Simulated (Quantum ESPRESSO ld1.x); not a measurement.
Np88+, configuration [He] 2s2 2p1. Method: Dirac Kohn-Sham, LDA (Slater exchange, Perdew-Zunger correlation), spin-unpolarised, spherical densities, point nucleus; open shells are shared between the two j in proportion to 2j + 1; computed with ld1.x of Quantum ESPRESSO 7.5.

Radial electron density D(r) = 4 pi r^2 rho(r):

```
   r/bohr * D(r) (the largest magnitude, 130, reaches the edge; | marks zero)
 0.000714 |     *
0.0007797 |      *
0.0008583 |       *
0.0009447 |        *
 0.001032 |         *
 0.001136 |           *
  0.00125 |            *
 0.001365 |              *
 0.001503 |               *
 0.001641 |                 *
 0.001806 |                   *
 0.001988 |                      *
 0.002171 |                        *
  0.00239 |                          *
  0.00263 |                             *
 0.002872 |                                *
 0.003162 |                                   *
 0.003453 |                                     *
 0.003801 |                                        *
 0.004184 |                                           *
 0.004568 |                                              *
 0.005029 |                                                *
 0.005491 |                                                  *
 0.006045 |                                                    *
 0.006654 |                                                     *
 0.007266 |                                                      *
 0.007998 |                                                      *
 0.008804 |                                                     *
 0.009613 |                                                    *
  0.01058 |                                                  *
  0.01156 |                                               *
  0.01272 |                                           *
    0.014 |                                       *
  0.01529 |                                    *
  0.01683 |                                *
  0.01853 |                            *
  0.02023 |                         *
  0.02227 |                       *
  0.02432 |                     *
  0.02677 |                    *
  0.02946 |                     *
  0.03217 |                     *
  0.03542 |                      *
  0.03867 |                       *
  0.04257 |                        *
  0.04686 |                       *
  0.05117 |                      *
  0.05633 |                    *
    0.062 |                 *
   0.0677 |              *
  0.07453 |          *
  0.08138 |       *
  0.08958 |    *
  0.09861 |  *
   0.1077 | *
   0.1185 |*
   0.1305 *
   0.1425 *
   0.1568 *
   0.1713 *
   0.1885 *
```

D(r) has 2 maxima, at r = 0.00762, 0.0429 bohr, and minima at 0.0274 bohr, inside which lie 2.24 electrons.

The run behind this took 0.81 s on one thread (processor not recorded).
